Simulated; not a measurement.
Reactions of C3H10AlB, SMILES `B[CH2][Al]([CH3])[CH3]`.

Calculated with an electronic-structure code (gas phase, PBE0-D4/def2-TZVP geometries, no zero-point term in ΔE). CCSD(T)/CBS adds triple-zeta CCSD(T) − MP2 to the extrapolated MP2 energy (def2 sets, frozen cores). This one scheme is used for every species. Functionals use def2-TZVPP. Triplets are unrestricted, without spin–orbit coupling. For Br, Ge outer-core shells are correlated without core-valence functions, which leaves a few kJ/mol of doubt a bond. Scalar relativity is left out up to krypton. One conformer a species, not always the lowest. Close contacts that the SMILES don't draw, and that count in the energies: Cl···Al 2.50 Å in `[CH3][Al]([CH3])[CH2]Cl`.

```json
{"reaction": "`B[CH2][Al]([CH3])[CH3]` + `S[SiH](Cl)Cl` → `CS[SiH](Cl)Cl` + `B[CH2][AlH][CH3]`", "r2SCAN-D4 (eV)": "0.57", "CCSD(T)/CBS(def2) (eV)": "0.54"}
{"reaction": "`B[CH2][Al]([CH3])[CH3]` + `[OH][GeH2][Br]` → `[BH2][GeH2][Br]` + `[CH3][Al]([CH3])[CH2]O`", "r2SCAN-D4 (eV)": "2.25", "CCSD(T)/CBS(def2) (eV)": "2.18"}
{"reaction": "`B[CH2][Al]([CH3])[CH3]` + `[NH2][GeH3]` → `BC[NH][GeH3]` + `[CH3][AlH][CH3]`", "r2SCAN-D4 (eV)": "1.40", "CCSD(T)/CBS(def2) (eV)": "1.44"}
{"reaction": "`B[CH2][Al]([CH3])[CH3]` + HCl → `[CH3][Al]([CH3])[CH2]Cl` + BH₃", "r2SCAN-D4 (eV)": "1.18", "CCSD(T)/CBS(def2) (eV)": "1.13"}
{"reaction": "`B[CH2][Al]([CH3])[CH3]` + `OB(O)O` → `[CH3][Al]([CH3])[O]B(O)O` + `BC`", "r2SCAN-D4 (eV)": "-1.12", "CCSD(T)/CBS(def2) (eV)": "-1.14"}
{"reaction": "`B[CH2][Al]([CH3])[CH3]` + H₂ → `[CH3][AlH][CH3]` + `BC`", "r2SCAN-D4 (eV)": "0.32", "CCSD(T)/CBS(def2) (eV)": "0.27"}
{"reaction": "`B[CH2][Al]([CH3])[CH3]` + `COB(O)F` → `COB(F)OC` + `B[CH2][AlH][CH3]`", "r2SCAN-D4 (eV)": "1.06", "CCSD(T)/CBS(def2) (eV)": "1.05"}
{"reaction": "`B[CH2][Al]([CH3])[CH3]` + HCl → `[CH3][Al]([CH3])[Cl]` + `BC`", "r2SCAN-D4 (eV)": "-1.41", "CCSD(T)/CBS(def2) (eV)": "-1.41"}
{"reaction": "`B[CH2][Al]([CH3])[CH3]` + `B[NH][AlH2]` → `BC[N](B)[AlH2]` + `[CH3][AlH][CH3]`", "r2SCAN-D4 (eV)": "1.39", "CCSD(T)/CBS(def2) (eV)": "1.35"}
{"reaction": "`B[CH2][Al]([CH3])[CH3]` → `[BH2][Al]([CH3])[CH3]` + `[CH2]` (triplet)", "r2SCAN-D4 (eV)": "5.64", "CCSD(T)/CBS(def2) (eV)": "5.79"}
```

Largest T1 diagnostic: 0.012, for `BC[N](B)[AlH2]`.

Wall times of runs on species here (2 to 15 atoms): PBE0-D4/def2-TZVPP single point (24 runs), 0.05 to 9.5 s each on 2 to 4 threads, plus one NVIDIA H100 GPU for one of the runs; r2SCAN-D4/def2-TZVPP single point (24 runs), 0.2 to 12 s each on 2 to 4 threads, plus one NVIDIA H100 GPU for one of the runs; CCSD(T)/def2-TZVPP single point (24 runs), 0.1 s to 16 min each on 2 to 4 threads, plus one NVIDIA H100 GPU for 3 of the runs; PBE0-D4/def2-TZVP vibrational analysis (20 runs), 0.15 s to 8.4 min each on 2 to 4 threads. They ran on various AMD EPYC, Arm Neoverse and Intel Xeon processors (where recorded). Some hosts and some GPUs were shared, and the program was a development build.
